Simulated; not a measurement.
Reactions of CH7ClSi2, SMILES `[SiH3]C[SiH2]Cl`.

Computed with an electronic-structure code on PBE0-D4/def2-TZVP structures; ΔE is electronic, products minus reactants. CBS: MP2 limit from def2 TZ/QZ plus the TZ coupled-cluster correction, frozen cores. This one scheme is used for every species. No spin–orbit coupling; open shells (•) take unrestricted orbitals. For Se outer-core shells are correlated without core-valence functions, which leaves a few kJ/mol of doubt a bond. Scalar relativity is left out up to krypton. Each species was taken in one conformer, which may not be the lowest.

```json
{"reaction": "`[SiH3]C[SiH2]Cl` + H₂Se → `[SiH3]C[SiH2][SeH]` + HCl", "CCSD(T)/CBS(def2) (kcal/mol)": "8.1"}
{"reaction": "`[SiH3]C[SiH2]Cl` → `[CH2][SiH2]Cl`• + `[SiH3]`•", "CCSD(T)/CBS(def2) (kcal/mol)": "?"}
{"reaction": "`[SiH3]C[SiH2]Cl` → `[CH2]` (triplet) + `[SiH3][SiH2]Cl`", "CCSD(T)/CBS(def2) (kcal/mol)": "116.8"}
{"reaction": "`[SiH3]C[SiH2]Cl` → `C[SiH3]` + `[SiH]Cl`", "CCSD(T)/CBS(def2) (kcal/mol)": "49.4"}
{"reaction": "`[SiH3]C[SiH2]Cl` + `CO[SiH2]S` → `CO[SiH2]S[SiH2]Cl` + `C[SiH3]`", "CCSD(T)/CBS(def2) (kcal/mol)": "-14.6"}
{"reaction": "`[SiH3]C[SiH2]Cl` + `CN[SiH2]Cl` → `CN([SiH2]Cl)[SiH2]Cl` + `C[SiH3]`", "CCSD(T)/CBS(def2) (kcal/mol)": "?"}
{"reaction": "`[SiH3]C[SiH2]Cl` → `C[SiH2]Cl` + `[SiH2]`", "CCSD(T)/CBS(def2) (kcal/mol)": "57.0"}
{"reaction": "`[SiH3]C[SiH2]Cl` + `O[SiH2]S` → `O[SiH2]S[SiH2]Cl` + `C[SiH3]`", "CCSD(T)/CBS(def2) (kcal/mol)": "?"}
{"reaction": "`[SiH3]C[SiH2]Cl` + `BO` → `BOC[SiH2]Cl` + SiH₄", "CCSD(T)/CBS(def2) (kcal/mol)": "27.3"}
{"reaction": "`[SiH3]C[SiH2]Cl` + `C#CO` → `C#COC[SiH3]` + `[SiH3]Cl`", "CCSD(T)/CBS(def2) (kcal/mol)": "27.7"}
```

Q: Fill in the missing values. (Best estimate.)

A: the program gave: `[SiH3]C[SiH2]Cl` → `[CH2][SiH2]Cl`• + `[SiH3]`•: +92.4 kcal/mol; `[SiH3]C[SiH2]Cl` + `CN[SiH2]Cl` → `CN([SiH2]Cl)[SiH2]Cl` + `C[SiH3]`: -13.7 kcal/mol; `[SiH3]C[SiH2]Cl` + `O[SiH2]S` → `O[SiH2]S[SiH2]Cl` + `C[SiH3]`: -14.0 kcal/mol.

Largest T1 diagnostic: 0.015, for `[SiH3]`•.

Wall times of runs on species here (2 to 13 atoms): PBE0-D4/def2-TZVP relaxation (24 runs), 0.65 s to 2.7 min each on 2 to 4 threads, plus one NVIDIA H100 GPU for 4 of the runs; PBE0-D4/def2-TZVP vibrational analysis (20 runs), 0.9 s to 3.5 min each on 2 to 4 threads, plus one NVIDIA H100 GPU for one of the runs. They ran on various AMD EPYC, Arm Neoverse and Intel Xeon processors (where recorded). Some hosts and some GPUs were shared with other jobs. The program was a development build.
